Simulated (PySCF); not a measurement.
A GIAO shielding run with PySCF 2.14.0 with density-fitted response routines (density fitting, non-relativistic, gas phase) on SMILES [H]/N=C\CN(C)[SiH2]S, C3H10N2SSi:

```
$ OMP_NUM_THREADS=1 python probes_run.py task.json out

{"job": {"kind": "nmr", "xc": "PBE0", "basis": "pcSseg-1"}, "charge": 0, "multiplicity": 1}
C     -0.407074    -1.521260     0.763501
N     -0.457660    -0.295389     0.003267
C      0.830407     0.075764    -0.539521
C      1.780071     0.508133     0.546307
N      3.011661     0.301529     0.629243
Si    -1.965452     0.308519    -0.541952
S     -1.628098     2.259737    -1.375634
H      0.360309    -1.452668     1.537759
H     -1.369413    -1.699088     1.235053
H     -0.172423    -2.378023     0.121918
H      1.269237    -0.752468    -1.116297
H      0.695690     0.926126    -1.216802
H      1.323188     1.080232     1.350181
H      3.410737    -0.239574    -0.138628
H     -2.611923    -0.401978    -1.642831
H     -2.827469     0.445242     0.626370
H     -1.248788     2.847195    -0.251844
```

Hardware: 1 thread of an Intel Xeon, shared host. The job also computes population analyses, field gradients.

(1) How large is the calculation?

(2) How long does it take, and how much memory does it need?

Results:

(1) 72 electrons, 183 basis functions and 987 auxiliary functions.

(2) 95 s of wall time, with 14 SCF cycles and 5 response iterations; peak memory 0.83 GiB. Times on a shared host scatter by some tens of per cent.
